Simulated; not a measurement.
Isolated molecules relaxed with PBE0-D4/def2-TZVP; ΔE leaves out vibrations. CBS: MP2 limit from def2 TZ/QZ plus the TZ coupled-cluster correction, frozen cores. Functionals use def2-TZVPP. B3LYP here is the variant with VWN-RPA as its local correlation; programs differ in this. One conformer a species, not always the lowest.

`N/C(Cl)=[CH]/[AlH2]` + `O[SiH2][AlH2]` → `[AlH2][O][SiH2][AlH2]` + `C=C(N)Cl`  (ligand exchange at the Al–C bond)

`N/C(Cl)=[CH]/[AlH2]`:

```xyz
10

N    -0.013   -1.144    1.722
C     0.035   -0.144    0.799
Cl    0.262    1.398    1.574
C    -0.029   -0.261   -0.539
Al    0.125    1.107   -1.865
H    -0.231   -0.907    2.674
H    -0.324   -2.045    1.400
H    -0.184   -1.289   -0.872
H    -0.001    0.652   -3.384
H     0.360    2.634   -1.508
```

`O[SiH2][AlH2]`:

Cartesian coordinates in Å:
```
O -0.191 -1.827 0.290
Si -0.583 -0.221 0.444
Al 1.025 1.125 -0.842
H -0.748 -2.457 0.749
H -1.987 0.022 -0.021
H -0.591 0.180 1.888
H 0.846 2.705 -0.862
H 2.229 0.474 -1.647
```

`[AlH2][O][SiH2][AlH2]`:

Cartesian coordinates in Å:
```
Al 1.593 -1.974 0.110
O 0.914 -0.437 0.143
Si 0.260 1.060 0.186
Al -2.147 1.026 -0.348
H 1.546 -2.835 1.434
H 2.232 -2.475 -1.245
H 0.996 1.949 -0.767
H 0.488 1.660 1.538
H -3.000 2.369 -0.359
H -2.882 -0.345 -0.691
```

`C=C(N)Cl`:

Z-matrix (Å, degrees):
```
C
C 1 1.330
H 1 1.078 2 121.1
H 1 1.083 2 120.1 3 -178.8
N 2 1.378 1 127.5 3 173.9
Cl 2 1.734 1 120.5 3 -2.4
H 5 1.007 2 115.0 1 148.5
H 5 1.008 2 114.1 1 15.3
```

```csv
level,ΔE (kcal/mol)
B3LYP-D4,-31.8
B2PLYP,-32.3
PBE,-28.1
B3LYP,-32.3
SCS-MP2/def2-TZVPP,-32.8
MP2/def2-QZVPP,-31.5
HF/CBS(def2),-36.5
CCSD/CBS(def2),-32.8
```

Problem. What does CCSD(T)/CBS give? (Best estimate.)

Solution. The calculation gave: -31.8 kcal/mol. The listed levels differ from it by 0.0, -0.5, 3.7, -0.5, -1.0, 0.3, -4.7, -1.0 kcal/mol.

Largest T1 diagnostic among the species: 0.013.

From PBE to PBE0 (25 % exact exchange), in def2-TZVPP and without D4, ΔE moves by −1.3 kcal/mol. In def2-TZVPP, CCSD(T) changes the Hartree–Fock value by +4.0 kcal/mol (the triples alone add +1.0 kcal/mol) and MP2 changes it by +4.5 kcal/mol.

CCSD(T)/CBS has its own doubt, a few kJ/mol and more with outer-core shells, so smaller differences from it don't rank the levels.

Wall times of runs on species here (8 to 10 atoms): PBE0-D4/def2-TZVPP single point (4 runs), 2.7 to 4.2 s each on 2 to 4 threads; B3LYP-D4/def2-TZVPP single point (4 runs), 4.1 to 7 s each on 2 to 4 threads; MP2/def2-QZVPP single point (4 runs), 17 to 26 s each on 2 to 4 threads; PBE0-D4/def2-TZVP relaxation (4 runs), 21 to 71 s each on 2 to 4 threads; CCSD(T)/def2-TZVPP single point (4 runs), 46 s to 6.9 min each on 2 to 4 threads; PBE0-D4/def2-TZVP vibrational analysis (3 runs), 98 s to 2.8 min each on 2 threads. They ran on various Arm Neoverse processors. The hosts were shared, so the times are rough. The program was a development build.
